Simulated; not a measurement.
Reactions of CH$_{4}$BrFGe, SMILES `F[CH]([GeH3])Br`.

Calculated with an electronic-structure code (gas phase, PBE0-D4/def2-TZVP geometries, no zero-point term in ΔE). CCSD(T)/CBS is the MP2 limit (def2-TZVPP, def2-QZVPP) plus CCSD(T) − MP2 in def2-TZVPP, frozen cores. This one scheme is used for every species. DFT in def2-TZVPP. B3LYP here is the variant with VWN-RPA as its local correlation; programs differ in this. For Br, Ge outer-core shells are correlated without core-valence functions, which leaves a few kJ/mol of doubt a bond. Scalar relativity is left out up to krypton. One conformer a species, not always the lowest.

```tsv
reaction	B3LYP-D4 (kJ/mol)	CCSD(T)/CBS(def2) (kJ/mol)
`F[CH]([GeH3])Br` + `C[SiH3]` → `C[SiH2]C(F)Br` + GeH₄	-20	-17
`F[CH]([GeH3])Br` + `C=N` → `C=[N][GeH3]` + `FCBr`	-27	-23
`F[CH]([GeH3])Br` + CH₄ → `C[CH]([GeH3])Br` + H–F	-41	-64
`F[CH]([GeH3])Br` + H₂ → `F[CH2][GeH3]` + HBr	-68	-68
`F[CH]([GeH3])Br` + `NB(O)F` → `NB(F)[O][GeH3]` + `FCBr`	-66	-61
`F[CH]([GeH3])Br` → `F[CH2][GeH2][Br]`	-135	-134
`F[CH]([GeH3])Br` → `FCBr` + `[GeH2]`	125	144
`F[CH]([GeH3])Br` + H₂ → `FCBr` + GeH₄	-51	-45
`F[CH]([GeH3])Br` + `N=CS` → `N=[C](S)[GeH3]` + `FCBr`	-11	-11
`F[CH]([GeH3])Br` + HCl → `Cl[CH]([GeH3])Br` + H–F	-14	-29
```

Largest T1 diagnostic: 0.014, for `N=CS`.

Wall times of runs on species here: MP2/def2-QZVPP single point (11 runs), 3.9 to 24 s each. They ran on 2 to 4 threads of various AMD EPYC, Arm Neoverse and Intel Xeon processors (where recorded), plus one NVIDIA H100 GPU for 2 of the runs. Some shared hosts and GPUs; development build.
